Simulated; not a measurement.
Consider the ligand exchange at a B–N bond: `B/N=C(/O)[SiH3]` + `BNC` → `BN(B)C` + `N=C(O)[SiH3]`.

Isolated molecules relaxed with PBE0-D4/def2-TZVP; ΔE leaves out vibrations. CCSD(T)/CBS is the MP2 limit (def2-TZVPP, def2-QZVPP) plus CCSD(T) − MP2 in def2-TZVPP, frozen cores. This one scheme is used for every species. Functionals use def2-TZVPP. Each species was taken in one conformer, which may not be the lowest.

(1) Is it downhill or uphill in electronic energy at CCSD(T)/CBS, and by how much? (An estimate is asked.)

(2) What do these levels give: revPBE-D4, BLYP-D4, PBE-QIDH, r2SCANh, RPA@PBE/def2-TZVPP, MP2/CBS(def2)? (An estimate is asked.)

Largest T1 diagnostic among the species: 0.015.

Results:

(1) The calculation gave: Uphill: ΔE = +9.6 kJ/mol.

(2) The calculation gave: revPBE-D4 28.4, BLYP-D4 31.5, PBE-QIDH 13.7, r2SCANh 23.4, RPA@PBE/def2-TZVPP 4.5, MP2/CBS(def2) 9.7 kJ/mol.

From BLYP to BHLYP (50 % exact exchange), in def2-TZVPP and without D4, ΔE moves by −18.4 kJ/mol. In def2-TZVPP, CCSD(T) changes the Hartree–Fock value by +9.9 kJ/mol (the triples alone add +1.8 kJ/mol) and MP2 changes it by +9.9 kJ/mol. Leaving LDA and LC-ωPBE aside and taking each functional with its dispersion term where it has one, the values, not all of them listed here, spread over 20.7 kJ/mol, from ωB97X-V to PBE-D4. LDA lies +5.8 kJ/mol from PBE without D4.

Wall times of runs on species here (9 to 11 atoms): revPBE-D4/def2-TZVPP single point (4 runs), 0.75 to 1.8 s each; PBE0-D4/def2-TZVP vibrational analysis (4 runs), 28 s to 2.2 min each. They ran on 2 to 4 threads of various AMD EPYC, Arm Neoverse and Intel Xeon processors. The hosts were shared, so the times are rough. The program was a development build.
